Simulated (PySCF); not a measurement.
One of the candidates below gave these computed data.

All candidates are C6H7F3O3.

* NMR, other nuclei: isotropic shieldings of nuclei other than C and H, by class: -309 (1 O), -102 (1 O), 149 (1 O), 265 (3 F) ppm [GIAO PBE0/pcSseg-1]
* Rotational structure: rotational constants A, B, C: 2.163, 0.447, 0.434 GHz [GFN2-xTB]
* Dipole: 3.89 D [PBE0/pcSseg-1]
* 13C NMR: chemical shifts (computed TMS as zero) by class: 198.8 (1 C), 179.3 (1 C), 125.8 (1 C), 54.5 (1 C), 34.4 (1 C), 30.5 (1 C) ppm [GIAO PBE0/pcSseg-1]
* 1H NMR: chemical shifts (computed TMS as zero) by class: 3.91 (3 H), 2.97 (2 H), 2.73 (2 H) ppm [GIAO PBE0/pcSseg-1]

The electronic properties come from PySCF, for the isolated species, density fitting. Levels stand in brackets. The structure is a single GFN2-xTB conformer in the gas phase; no vibrational or solvent corrections. NMR values are class means; diastereotopic atoms form classes of their own.

Question: Which candidate is it?
A. `COC(=O)CCC(=O)C(F)(F)F`
B. `FC(F)(F)O[C@H]1OCC12COC2`
C. `C/C(CO)=C(/OC=O)C(F)(F)F`

Answer: A. It is `COC(=O)CCC(=O)C(F)(F)F`. Numbering: `[CH3:1][O:2][C:3](=[O:4])[CH2:5][CH2:6][C:7](=[O:8])[C:9]([F:10])([F:11])[F:12]`. Its formula, C6H7F3O3, gives 2 degrees of unsaturation: 0 rings and 2 π bonds in the structure found. 6 carbons fall into 6 classes; from least to most shielded: ketone carbonyl carbon [C7] (198.8 ppm), ester carbonyl carbon [C3] (179.3 ppm), CF3 carbon [C9] (125.8 ppm), methoxy carbon [C1] (54.5 ppm), sp3 carbon next to a carbonyl [C6] (34.4 ppm), sp3 carbon next to a carbonyl [C5] (30.5 ppm). Hydrogen classes from least to most shielded: 3 H on a methoxy carbon, C1 (3.91 ppm), 2 H on an sp3 carbon next to a carbonyl, C6 (2.97 ppm, a mean of values up to 0.9 ppm apart in this geometry), 2 H on an sp3 carbon next to a carbonyl, C5 (2.73 ppm, a mean of values up to 0.7 ppm apart in this geometry). The other shieldings belong to: -309 ppm, ketone oxygen [O8]; -102 ppm, ester carbonyl oxygen [O4]; 149 ppm, ester single-bonded oxygen [O2]; 265 ppm, fluorine of a CF3 group [F10/F11/F12]. The optimised geometry has point group C1 and is an asymmetric top.

The others, at the same levels:
- `FC(F)(F)O[C@H]1OCC12COC2` fails: its computed 13C shifts are 130.6 (1 C), 109.4 (1 C), 80.0 (1 C), 79.1 (1 C), 76.0 (1 C), 49.1 (1 C) ppm, 1H shifts are 5.99 (1 H), 5.28 (1 H), 4.93 (1 H), 4.92 (1 H), 4.89 (1 H), 4.77 (1 H), 4.66 (1 H) ppm and rotational constant A is 1.840 GHz (against 2.163 GHz).
- `C/C(CO)=C(/OC=O)C(F)(F)F` fails: its computed 13C shifts are 165.8 (1 C), 150.1 (1 C), 139.0 (1 C), 130.2 (1 C), 65.1 (1 C), 18.3 (1 C) ppm, 1H shifts are 8.22 (1 H), 4.07 (2 H), 3.07 (1 H), 2.36 (3 H) ppm and rotational constant A is 1.324 GHz (against 2.163 GHz).

Each candidate is one conformer, not necessarily the lowest. Dipoles, sizes and rotational constants follow the conformer. The torsions of the flexible species, by atom-mapped SMILES:
- `[F:1][C:2]([F:3])([F:4])[O:5][C@H:6]1[O:7][CH2:8][C:9]12[CH2:10][O:11][CH2:12]2`: F1–C2–O5–C6 177°, C2–O5–C6–O7 78°

The conformers of `COC(=O)CCC(=O)C(F)(F)F` and `C/C(CO)=C(/OC=O)C(F)(F)F` aren't listed.

Cost: 3 timed runs behind this (PBE0/pcSseg-1 NMR shielding; inputs of 19 atoms) took 58 to 61 s of wall time each, on one thread of Arm Neoverse V1 or Arm Neoverse V2 (where recorded). Some hosts were shared, so the times are rough.
